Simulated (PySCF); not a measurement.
Ga(H)2(SH) (GaH3S), SMILES [SH][GaH2]. Atoms are numbered in the order given.

```xyz
5

Ga    -0.0029     0.7196     0.0000
H      1.3704     1.4501     0.0000
H     -1.4049     1.3962     0.0000
S      0.0854    -1.4692     0.0000
H     -1.2418    -1.6471     0.0000
```

Geometry: ωB97X-D3(BJ)/def2-TZVP.

Level of theory: PBE0/def2-TZVPD run with PySCF.

Mulliken values depend strongly on the basis, most of all with diffuse functions as here. ESP charges are fitted to the potential on shells at 1.4 to 2.0 van der Waals radii. Atomic charges (e):

| atom | Mulliken | ESP fit | IAO | meta-Löwdin |
|---|---|---|---|---|
| Ga1 | 0.48 | 0.48 | [?] | 0.29 |
| H2 | -0.14 | -0.13 | [?] | -0.06 |
| H3 | -0.14 | -0.16 | [?] | -0.07 |
| S4 | -0.43 | -0.35 | [?] | -0.27 |
| H5 | 0.22 | 0.15 | [?] | 0.11 |

Task: Some entries are withheld; supply them. (Estimate from the structure and the level; the computed values follow.)

Result: 
- Ga1, IAO: 0.45
- H2, IAO: -0.13
- H3, IAO: -0.13
- S4, IAO: -0.30
- H5, IAO: 0.11
